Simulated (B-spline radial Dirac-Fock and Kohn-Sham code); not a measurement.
# Am: non-radiative channels of the 4s vacancy

System: the free americium atom, configuration 1s2 2s2 2p6 3s2 3p6 3d10 4s2 4p6 4d10 4f14 5s2 5p6 5d10 5f9 6s2 6p6 (an excited configuration).

Model: one-electron (LDA, Dirac) transition rates at Dirac-Fock energies. Program: a B-spline atomic structure program. Kinetic energies are configuration averages from the vacuum level; the two-hole energies are estimated from single-hole states.

```csv
transition,kinetic energy (eV),width (meV),share (%)
N1-N2O4,51.06,1390,9.5
N1-N2O5,60.92,2110,14.4
N1-N3O1,77.33,793,5.4
N1-N3O2,150.2,975,6.6
N1-N2O7,175.1,433,3.0
N1-N3O3,219.5,810,5.5
N1-N3O4,328.8,688,4.7
N1-N3O5,339.2,854,5.8
N1-N5O1,411.0,460,3.1
N1-N7O1,798.6,509,3.5
```

Coster-Kronig rates are the weakest part of this model and often come out 1.5 to 2.5 times too large. The listed channels hold 61 % of the non-radiative rate. Summed by principal shells, of 14.7 eV in all: NNO 80.8 %, NNP 8.2 %, NNN 7.7 %, NOO 2.8 %, NOP 0.5 %.

Values without a named source are computed, but for edge energies of neutral atoms, which are taken from tables.
